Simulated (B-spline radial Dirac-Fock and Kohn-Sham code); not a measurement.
Model: relaxed Dirac-Fock hole states (ΔSCF) with Breit and QED corrections and a finite nucleus. Program: an atomic code on a B-spline grid. Free neutral atoms up to Cf, the lines Kα1, Kβ1, Lα1, Lβ1, Lβ2, Lγ1, Lℓ and Mα1 where both subshells are closed (so no Lα of most 3d metals and no Mα of most lanthanides); Na, Y were not searched.

Q: Ac Lα1 is computed at 12649.1 eV. Which of the searched lines of other elements lie within 116 eV and could overlap it in an energy-dispersive spectrum?

A: Kr Kα1 at 12646.8 eV (-2); Cm Lℓ at 12624.3 eV (-25); Pb Lβ2 at 12618.3 eV (-31); Pb Lβ1 at 12612.4 eV (-37).
